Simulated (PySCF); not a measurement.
Al2(mu-F)2(Cl)4 (Al2Cl4F2), SMILES [F][Al]([Cl])[Cl].[F][Al]([Cl])[Cl] (of the two monomers; the molecule is their bridged dimer), neutral, multiplicity 1.

Coordinates come from a B3LYP-D3(BJ)/def2-SVP optimisation. The isomer is the one that the SMILES or the coordinates give; other isomers of the formula were not compared.

Two levels are set side by side: TDA-PBE/def2-SVPD (PySCF) and TDA-B3LYP/def2-SVPD (PySCF). Vertical, same geometry. The lowest singlet is HOMO→LUMO 100 % with PBE and HOMO→LUMO 96 % with the other functional; states are paired by order. Differences are taken from unrounded values.

| quantity | TDA-B3LYP | TDA-PBE | TDA-PBE minus TDA-B3LYP |
|---|---|---|---|
| lowest singlet excitation (eV) | 6.91 | 6.17 | -0.75 |
| lowest triplet excitation (TDA) (eV) | 6.70 | 6.04 | -0.66 |
| first bright state (f over 0.05) (eV) | 7.37 | 6.60 | -0.77 |
| its oscillator strength | 0.15 | 0.10 | -0.05 |

Functionals without exact exchange tend to place singlet excitations lower, as here. Differences between two approximate levels are no errors against the true value.

Rough cost on one machine, each run with all the roots and properties that it gave: TDA-B3LYP against TDA-PBE about 3 times.
